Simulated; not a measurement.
Results of a calculation; reference values are marked as such.
Ionisation ladder of americium, from Am XXIII to Am XLIV. Each ion is in the ground configuration listed by NIST, and IE = E(next ion) - E(this ion). Code: a radial shooting solver on a logarithmic mesh with Libxc functionals. Model: non-relativistic Kohn-Sham, LDA (Slater exchange, Perdew-Wang correlation), spin-unpolarised, spherical densities, point nucleus; relativity is left out, which matters for an element this heavy.

| species | configuration | E (hartree) | IE, Delta-SCF (eV) | -e(HOMO) (eV) | HOMO | <r> HOMO (bohr) | IE, NIST (eV) | kind | error (eV) |
|---|---|---|---|---|---|---|---|---|---|
| Am XXIII | [Xe] 4f14 5d5 | -27517.7095 | 581.23 | 565.91 | 5d | 0.737 | 571 | theory | +10.2 |
| Am XXIV | [Xe] 4f14 5d4 | -27496.3496 | 612.12 | 596.61 | 5d | 0.730 | 616 | theory | -3.9 |
| Am XXV | [Xe] 4f14 5d3 | -27473.8545 | 643.38 | 627.69 | 5d | 0.724 | 646 | theory | -2.6 |
| Am XXVI | [Xe] 4f14 5d2 | -27450.2106 | 675.01 | 659.14 | 5d | 0.717 | 680 | theory | -5.0 |
| Am XXVII | [Xe] 4f14 5d1 | -27425.4045 | 706.98 | 690.94 | 5d | 0.711 | 711 | theory | -4.0 |
| Am XXVIII | [Xe] 4f14 | -27399.4234 | 845.26 | 828.40 | 5p | 0.677 | 870 | theory | -24.7 |
| Am XXIX | [Kr] 4d10 4f14 5s2 5p5 | -27368.3606 | 879.16 | 862.17 | 5p | 0.672 | 900 | theory | -20.8 |
| Am XXX | [Kr] 4d10 4f14 5s2 5p4 | -27336.0520 | 913.30 | 896.19 | 5p | 0.667 | 940 | theory | -26.7 |
| Am XXXI | [Kr] 4d10 4f14 5s2 5p3 | -27302.4890 | 947.65 | 930.44 | 5p | 0.663 | 980 | theory | -32.4 |
| Am XXXII | [Kr] 4d10 4f14 5s2 5p2 | -27267.6636 | 982.17 | 964.88 | 5p | 0.659 | 1090 | theory | -107.8 |
| Am XXXIII | [Kr] 4d10 4f14 5s2 5p1 | -27231.5695 | 1016.8 | 999.47 | 5p | 0.654 | 1130 | theory | -113.2 |
| Am XXXIV | [Kr] 4d10 4f14 5s2 | -27194.2029 | 1111.8 | 1094.2 | 5s | 0.640 | 1240 | theory | -128.2 |
| Am XXXV | [Kr] 4d10 4f14 5s1 | -27153.3462 | 1146.6 | 1129.3 | 5s | 0.636 | 1280 | theory | -133.4 |
| Am XXXVI | [Kr] 4d10 4f14 | -27111.2079 | 1538.4 | 1504.3 | 4f | 0.316 | 1410 | theory | +128.4 |
| Am XXXVII | [Kr] 4d10 4f13 | -27054.6746 | 1607.1 | 1572.5 | 4f | 0.313 | 1490 | theory | +117.1 |
| Am XXXVIII | [Kr] 4d10 4f12 | -26995.6156 | 1676.9 | 1641.8 | 4f | 0.309 | 1570 | theory | +106.9 |
| Am XXXIX | [Kr] 4d10 4f11 | -26933.9920 | 1747.7 | 1712.1 | 4f | 0.307 | 1650 | theory | +97.7 |
| Am XL | [Kr] 4d10 4f10 | -26869.7650 | 1819.6 | 1783.5 | 4f | 0.304 | 1730 | theory | +89.6 |
| Am XLI | [Kr] 4d10 4f9 | -26802.8963 | 1892.5 | 1855.9 | 4f | 0.301 | 1820 | theory | +72.5 |
| Am XLII | [Kr] 4d10 4f8 | -26733.3479 | 1966.5 | 1929.3 | 4f | 0.298 | 1900 | theory | +66.5 |
| Am XLIII | [Kr] 4d10 4f7 | -26661.0820 | 2041.4 | 2003.8 | 4f | 0.295 | 1980 | theory | +61.4 |
| Am XLIV | [Kr] 4d10 4f6 | -26586.0614 | 2117.4 | 2079.2 | 4f | 0.293 | 2070 | theory | +47.4 |

Reference values: NIST Atomic Spectra Database (exp. = measured, semi-emp. = semi-empirical, theory = theoretical value adopted there). The ionisation energy per charge of the ion left behind rises most, in proportion, at Am XXXVI ([Kr] 4d10 4f14), from 32.761 to 42.732 eV. Relativity is left out here, which matters for elements this heavy. Spin polarisation and multiplet splitting are left out, so open shells lie too high by an amount that depends on their filling.

Beside tabulated values, note that spin-unpolarised runs miss the spin-polarisation part of the exchange energy of open shells.

Cost: 23 timed runs behind this needed 0.07 to 0.11 s of wall time each (median 0.09 s), on one thread (processor not recorded).
